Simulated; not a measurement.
## Molecular dynamics of Ru12WF6

Input file:

```yaml
accuracy: low
crystal:
  lattice:
    - [5.4, 0.0, 0.0]
    - [2.7, 4.676537, 0.0]
    - [0.0, 0.0, 20.2768]
  atoms:
    - { symbol: Ru, position: [0.0, 0.0, 0.0493174] }
    - { symbol: Ru, position: [0.5, 0.0, 0.0493174] }
    - { symbol: Ru, position: [0.0, 0.5, 0.0493174] }
    - { symbol: Ru, position: [0.5, 0.5, 0.0493174] }
    - { symbol: Ru, position: [-0.1666667, 0.3333333, 0.1547779] }
    - { symbol: Ru, position: [0.3333333, 0.3333333, 0.1547779] }
    - { symbol: Ru, position: [-0.1666667, 0.8333333, 0.1547779] }
    - { symbol: Ru, position: [0.3333333, 0.8333333, 0.1547779] }
    - { symbol: Ru, position: [0.0, 0.0, 0.2602383] }
    - { symbol: Ru, position: [0.5, 0.0, 0.2602383] }
    - { symbol: Ru, position: [0.0, 0.5, 0.2602383] }
    - { symbol: Ru, position: [0.5, 0.5, 0.2602383] }
    - { symbol: W, position: [0.2607131, -0.0049254, 0.6042014] }
    - { symbol: F, position: [0.2607131, -0.0049254, 0.5139505] }
    - { symbol: F, position: [0.6247655, -0.0626734, 0.6042014] }
    - { symbol: F, position: [0.117209, 0.3821053, 0.6042014] }
    - { symbol: F, position: [-0.1033393, 0.0528226, 0.6042014] }
    - { symbol: F, position: [0.4042172, -0.3919561, 0.6042014] }
    - { symbol: F, position: [0.2607131, -0.0049254, 0.6944524] }
basis:
  ecutwfc: 420.0
kpoints:
  mp_grid: { grid: [4, 4, 1] }
hamiltonian:
  xc: lda
  pseudopotentials: { kind: paw, paw: { folder: soft_1 } }
scf:
  occupations: { method: fermi_dirac, width: 0.15 }
  lower_state_search: "off"
md:
  timestep: 2
  n_steps: 210
  ensemble: nve
  initial_velocities: zero
  seed: 535233
  initial_site_velocities:
    - { site: 12, velocity: [0.006337, 0.0, -0.007552] }
    - { site: 13, velocity: [0.006337, 0.0, -0.007552] }
    - { site: 14, velocity: [0.006337, 0.0, -0.007552] }
    - { site: 15, velocity: [0.006337, 0.0, -0.007552] }
    - { site: 16, velocity: [0.006337, 0.0, -0.007552] }
    - { site: 17, velocity: [0.006337, 0.0, -0.007552] }
    - { site: 18, velocity: [0.006337, 0.0, -0.007552] }
  constraints: [{ sites: [0, 1, 2, 3] }]
```

Command:

```bash
$ dft run input.yaml --threads 4 --pin off --max-ram 10240MiB --backend cpu --events-out ev --progress --plain --runs-dir out
```

It starts from an unrelaxed structure (largest force component 3.45 eV/Å).

Output, in part (step lines):

```
md step     0: t =     0.00 fs  T =   773.7 K  F+E_penalty+E_count = -83983.88407829 eV  E_kin = 1.500032 eV  conserved = -83982.38404616 eV  (15 SCF iters)
md step     1: t =     2.00 fs  T =   787.5 K  F+E_penalty+E_count = -83983.91176414 eV  E_kin = 1.526943 eV  conserved = -83982.38482148 eV  (7 SCF iters)
md step     2: t =     4.00 fs  T =   823.1 K  F+E_penalty+E_count = -83983.98256017 eV  E_kin = 1.595820 eV  conserved = -83982.38674029 eV  (7 SCF iters)
md step     3: t =     6.00 fs  T =   865.4 K  F+E_penalty+E_count = -83984.06674029 eV  E_kin = 1.677906 eV  conserved = -83982.38883474 eV  (7 SCF iters)
md step     4: t =     8.00 fs  T =   898.2 K  F+E_penalty+E_count = -83984.13167968 eV  E_kin = 1.741573 eV  conserved = -83982.39010635 eV  (8 SCF iters)
md step     5: t =    10.00 fs  T =   911.6 K  F+E_penalty+E_count = -83984.15746661 eV  E_kin = 1.767507 eV  conserved = -83982.38995975 eV  (6 SCF iters)
md step     6: t =    12.00 fs  T =   906.6 K  F+E_penalty+E_count = -83984.14627611 eV  E_kin = 1.757828 eV  conserved = -83982.38844795 eV  (5 SCF iters)
md step     7: t =    14.00 fs  T =   894.9 K  F+E_penalty+E_count = -83984.12137587 eV  E_kin = 1.735033 eV  conserved = -83982.38634255 eV  (4 SCF iters)
[... lines left out ...]
md step   210: t =   420.00 fs  T =  1038.4 K  F+E_penalty+E_count = -83984.39936527 eV  E_kin = 2.013297 eV  conserved = -83982.38606824 eV  (7 SCF iters)
```

The steps, from the saved trajectory:

```csv
time (fs),T (K),potential energy less start (eV),conserved less start (meV/atom)
0,774,0.000,0.00
14,895,-0.237,-0.12
28,1085,-0.609,-0.27
42,1101,-0.638,-0.14
56,1196,-0.822,-0.17
70,1225,-0.879,-0.19
84,1155,-0.742,-0.15
98,1115,-0.667,-0.24
112,1002,-0.446,-0.16
126,975,-0.393,-0.14
140,980,-0.403,-0.15
154,1027,-0.494,-0.15
168,1063,-0.564,-0.20
182,1145,-0.726,-0.27
196,1165,-0.762,-0.14
210,1214,-0.857,-0.14
224,1171,-0.772,-0.14
238,1145,-0.725,-0.20
252,1091,-0.618,-0.14
266,1017,-0.475,-0.13
280,904,-0.255,-0.14
294,957,-0.359,-0.23
308,1079,-0.597,-0.22
322,1145,-0.723,-0.11
336,1306,-1.037,-0.22
350,1296,-1.016,-0.14
364,1256,-0.939,-0.19
378,1225,-0.881,-0.24
392,1185,-0.800,-0.16
406,1156,-0.744,-0.18
420,1038,-0.515,-0.11
```

The run went to its last step. The conserved energy stayed within 0.32 meV per atom of its start (net change -0.11 meV per atom), so the integration is sound. A run of 0.42 ps of so small a system gives no equilibrium averages. Limits of this set-up: coarse k mesh, slab without dipole correction, no dispersion correction for a molecule that may bind weakly, PAW files made for another functional, a typed lattice constant that wasn't relaxed here, low accuracy level.

Mean squared displacements from the first frame to the last: Ru 0.07 Å², W 17.95 Å², F 18.32 Å².

Last frame:

```xyz
19
Lattice="5.4000 0.0000 0.0000 2.7000 4.6765 0.0000 0.0000 0.0000 20.2768" Properties=species:S:1:pos:R:3
Ru 0.000 0.000 1.000
Ru 2.700 0.000 1.000
Ru 1.350 2.338 1.000
Ru 4.050 2.338 1.000
Ru 0.002 1.558 2.955
Ru 2.703 1.554 2.959
Ru 1.355 3.895 2.958
Ru 4.061 3.905 2.969
Ru 0.018 -0.004 4.859
Ru 2.723 -0.009 4.876
Ru 1.352 2.325 4.854
Ru 4.055 2.351 4.854
W 4.030 -0.023 8.934
F 3.840 0.001 7.070
F 5.787 -0.534 8.659
F 4.315 1.849 8.852
F 2.279 0.548 9.080
F 3.814 -1.902 8.867
F 4.116 -0.048 10.769
```

Time of the run: 40 min on 4 threads of Arm Neoverse V2, with other jobs on the host, peak memory 2.3 GiB.
